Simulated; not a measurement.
Ionisation ladder of lawrencium, from Lr LXXXIX to Lr CIII. Each ion is in the ground configuration listed by NIST, and IE = E(next ion) - E(this ion), with E = 0 for the bare nucleus. All-electron calculation, scalar-relativistic Kohn-Sham, BLYP, spin-polarised, spherical densities, finite nucleus; open shells are filled with parallel spins first (spin-orbit coupling, left out, can overturn this in heavy ions); Fermi nuclear charge, rms radius 5.95 fm (estimated from 0.836 A^(1/3) + 0.57 fm). Program: a radial shooting solver on a logarithmic mesh with Libxc functionals.

species    configuration  E (hartree)  IE, Delta-SCF (eV)  -e(HOMO) (eV)     HOMO  <r> HOMO (bohr)  IE, NIST (eV)    kind  error (eV)
Lr LXXXIX   [Ne] 3s2 3p3  -26389.3683             13770.6        13686.3    3p up            0.121          13300  theory      +470.6
Lr XC       [Ne] 3s2 3p2  -25883.3064             13957.4        13873.4    3p up            0.121          15300  theory     -1342.6
Lr XCI      [Ne] 3s2 3p1  -25370.3803             14140.8        14058.3    3p up            0.120          15600  theory     -1459.2
Lr XCII         [Ne] 3s2  -24850.7138             16105.4        16025.7       3s            0.116          16000  theory      +105.4
Lr XCIII        [Ne] 3s1  -24258.8519             16318.1        16236.2    3s up            0.116          16200  theory      +118.1
Lr XCIV             [Ne]  -23659.1726               34049          33821       2p           0.0455          32400  theory     +1648.7
Lr XCV      [He] 2s2 2p5  -22407.9060               34546          34320  2p down           0.0453          32900  theory     +1646.0
Lr XCVI     [He] 2s2 2p4  -21138.3636               35034          34813  2p down           0.0451          33400  theory     +1634.0
Lr XCVII    [He] 2s2 2p3  -19850.8863               35689          35451    2p up           0.0449          33900  theory     +1789.2
Lr XCVIII   [He] 2s2 2p2  -18539.3341               36198          35961    2p up           0.0447          41600  theory     -5401.9
Lr XCIX     [He] 2s2 2p1  -17209.0787               36697          36466    2p up           0.0445          42300  theory     -5602.9
Lr C            [He] 2s2  -15860.4863               43326          43127       2s           0.0465          43200  theory      +125.8
Lr CI           [He] 2s1  -14268.2932               43872          43665    2s up           0.0463          43759  theory      +113.3
Lr CII              [He]  -12656.0165              171031         170183       1s           0.0114         170116  theory      +914.8
Lr CIII              1s1   -6370.7519              173357         172501    1s up           0.0113         172928  theory      +429.0

Reference values: NIST Atomic Spectra Database (exp. = measured, semi-emp. = semi-empirical, theory = theoretical value adopted there). The ionisation energy per charge of the ion left behind rises most, in proportion, at Lr CII ([He]), from 434.38 to 1676.8 eV. Open shells are spherical and high-spin; term and fine-structure splittings are not resolved. Spin-orbit splitting is averaged out at the scalar-relativistic level.

Cost: 15 timed runs behind this needed 0.02 to 0.11 s of wall time each (median 0.08 s), on one thread (processor not recorded).
